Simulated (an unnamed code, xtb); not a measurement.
## Relative energy of two structures of BClH6Si2

Structure X is a singlet given by its coordinates and structure Y is `B[SiH2][SiH2]Cl`, a singlet. Both are isolated molecules in the gas phase, relaxed with PBE-D3(BJ)/def2-SVP; the shapes shown needn't be the lowest conformers.

X (Å):

```json
{"atom": "B", "x (Å)": "-1.1322", "y (Å)": "1.2944", "z (Å)": "0.6191"}
{"atom": "Cl", "x (Å)": "-0.6635", "y (Å)": "1.6928", "z (Å)": "-1.5452"}
{"atom": "Si", "x (Å)": "-1.2020", "y (Å)": "-0.7378", "z (Å)": "0.4311"}
{"atom": "Si", "x (Å)": "-1.1258", "y (Å)": "-0.4242", "z (Å)": "-1.8881"}
{"atom": "H", "x (Å)": "-2.2040", "y (Å)": "1.8638", "z (Å)": "0.7035"}
{"atom": "H", "x (Å)": "-0.1627", "y (Å)": "1.8083", "z (Å)": "1.1417"}
{"atom": "H", "x (Å)": "-0.0039", "y (Å)": "-1.5491", "z (Å)": "0.8530"}
{"atom": "H", "x (Å)": "-2.4484", "y (Å)": "-1.4791", "z (Å)": "0.8390"}
{"atom": "H", "x (Å)": "-0.0169", "y (Å)": "-0.9239", "z (Å)": "-2.7736"}
{"atom": "H", "x (Å)": "-2.3992", "y (Å)": "-0.4145", "z (Å)": "-2.6889"}
```

Close contacts (Å): B1–Cl2 2.25, B1–Si3 2.04, Cl2–Si4 2.19, Si3–Si4 2.34, B1–H5 1.22, B1–H6 1.22, Si3–H7 1.51, Si3–H8 1.51, Si4–H9 1.50, Si4–H10 1.50.

Y (Å):

| atom | x (Å) | y (Å) | z (Å) |
| --- | --- | --- | --- |
| B | -0.5231 | 2.5803 | -0.2261 |
| Cl | 2.9290 | -1.3596 | -0.5068 |
| Si | 1.0705 | 1.6873 | -1.0241 |
| Si | 1.2744 | -0.3157 | 0.2324 |
| H | -0.4075 | 3.3049 | 0.7437 |
| H | -1.6431 | 2.3290 | -0.6277 |
| H | 2.3878 | 2.3938 | -0.8392 |
| H | 0.9317 | 1.2343 | -2.4538 |
| H | 1.5031 | -0.0349 | 1.6912 |
| H | 0.0591 | -1.1882 | 0.0879 |

Question: Estimate E(Y) − E(X) at the level CCSD(T)/def2-SVP + ΔMP2/def2-TZVPP.

Answer: Calculated at CCSD(T)/def2-SVP + ΔMP2/def2-TZVPP: E(Y) − E(X) = −5.07 kJ/mol, so structure Y lies lower.

The same difference at several levels:

```
                             level             geometry  E(Y) − E(X) (kJ/mol)  departure from the last row (kJ/mol)  job, with rough time for the two
               PBE-D3(BJ)/def2-SVP  PBE-D3(BJ)/def2-SVP                  +11.01                                +16.08                optimisation, 58 s
                       HF/def2-SVP  PBE-D3(BJ)/def2-SVP                  −37.36                                −32.29           part of the CCSD(T) run
                      MP2/def2-SVP  PBE-D3(BJ)/def2-SVP                   −2.91                                 +2.16           part of the CCSD(T) run
                  CCSD(T)/def2-SVP  PBE-D3(BJ)/def2-SVP                   −4.54                                 +0.53                      single point
CCSD(T)/def2-SVP + ΔMP2/def2-TZVPP  PBE-D3(BJ)/def2-SVP                   −5.07                                                      single point, 20 s
```

PBE-D3(BJ)/def2-SVP puts the two in the other order. The largest departure from CCSD(T)/def2-SVP + ΔMP2/def2-TZVPP is that of HF/def2-SVP, 32.29 kJ/mol. Levels run at GFN2-xTB geometries aren't shown. The last row adds to CCSD(T) the change of the MP2 difference between the two basis sets, here −0.53 kJ/mol.

With harmonic frequencies from PBE-D3(BJ)/def2-SVP (ideal gas, rigid rotor, one conformer each, 298.15 K, 1 atm): on the last row, ΔE + ΔZPE = −7.69 kJ/mol. A mode under 50 cm⁻¹ makes harmonic enthalpies and free energies unreliable, so none is given.

The correlated steps freeze 16 core orbitals. Run with the unnamed code; the last row on 2 threads of Intel(R) Xeon(R) Platinum 8259CL CPU @ 2.50GHz (Skylake/Cascade Lake) on a shared host.
